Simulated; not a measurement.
Consider the ligand exchange at the Si–C bond: `B[CH]([SiH3])[GeH3]` + `NC(N)(F)F` → `NC(F)(F)N[SiH3]` + `B[CH2][GeH3]`.

Gas-phase electronic energies from the program, PBE0-D4/def2-TZVP geometries. CBS: MP2 limit from def2 TZ/QZ plus the TZ coupled-cluster correction, frozen cores. For Ge outer-core shells are correlated without core-valence functions, which leaves a few kJ/mol of doubt a bond. Scalar relativity is left out up to krypton. One conformer a species, not always the lowest.

`B[CH]([SiH3])[GeH3]`:

```xyz
13

B     0.435    1.453   -0.718
C     0.593    0.234    0.190
Si    0.750   -1.434   -0.641
Ge   -1.202    0.288    1.060
H    -0.284    1.392   -1.678
H     0.963    2.498   -0.464
H     1.323    0.354    0.995
H     0.498   -2.539    0.325
H     2.119   -1.614   -1.194
H    -0.238   -1.533   -1.746
H    -2.173   -0.616    0.287
H    -1.760    1.723    1.084
H    -1.024   -0.207    2.501
```

`NC(N)(F)F`:

Z-matrix (Å, degrees):
```
C
N 1 1.402
F 1 1.376 2 107.1
N 1 1.402 2 111.1 3 125.2
F 1 1.376 2 114.1 3 -113.6
H 2 1.010 1 110.6 3 175.8
H 2 1.010 1 111.1 3 52.1
H 4 1.010 1 110.6 2 -59.0
H 4 1.011 1 111.1 2 177.2
```

`NC(F)(F)N[SiH3]`:

Z-matrix (Å, degrees):
```
C
F 1 1.372
F 1 1.378 2 103.2
N 1 1.408 2 107.0 3 -120.2
N 1 1.391 2 113.3 3 117.7
H 4 1.010 1 111.2 2 42.3
H 4 1.011 1 111.1 2 166.0
Si 5 1.739 1 122.2 2 87.5
H 5 1.008 1 113.8 2 -72.2
H 8 1.484 5 111.7 1 74.6
H 8 1.486 5 103.9 1 -168.1
H 8 1.483 5 113.0 1 -49.1
```

`B[CH2][GeH3]`:

Cartesian coordinates in Å:
```
B -0.295 0.550 -1.389
C -0.493 -0.622 -0.432
Ge 0.486 -0.015 1.196
H -1.048 1.482 -1.375
H 0.665 0.597 -2.105
H -0.005 -1.561 -0.699
H -1.509 -0.796 -0.073
H -0.170 1.243 1.784
H 1.959 0.280 0.872
H 0.410 -1.158 2.220
```

```
              species  CCSD(T)/CBS(def2) energy (Eh)
`B[CH]([SiH3])[GeH3]`                    -2433.43238
          `NC(N)(F)F`                     -349.46459
    `NC(F)(F)N[SiH3]`                     -639.76162
       `B[CH2][GeH3]`                    -2143.14744
```

Question: Work out ΔE.

Answer: ΔE = (-639.76162) + (-2143.14744) − (-2433.43238) − (-349.46459) = -0.01209 Eh = -0.33 eV.

Largest T1 diagnostic among the species: 0.012.

In def2-TZVPP, CCSD(T) changes the Hartree–Fock value by +0.15 eV (the triples alone add +0.02 eV) and MP2 changes it by +0.15 eV.

Wall-clock times of runs on species here (9 to 13 atoms): PBE0-D4/def2-TZVPP single point (4 runs), 1.2 to 9.6 s each on 2 to 4 threads; PBE0-D4/def2-TZVP relaxation (4 runs), 9.5 to 96 s each on 2 to 4 threads; PBE0-D4/def2-TZVP vibrational analysis (2 runs), 53 s to 1.7 min each on 2 threads; CCSD(T)/def2-TZVPP single point (4 runs), 81 s to 7.5 min each on 2 to 4 threads. They ran on various AMD EPYC, Arm Neoverse and Intel Xeon processors. The hosts were shared, and the program was a development build.
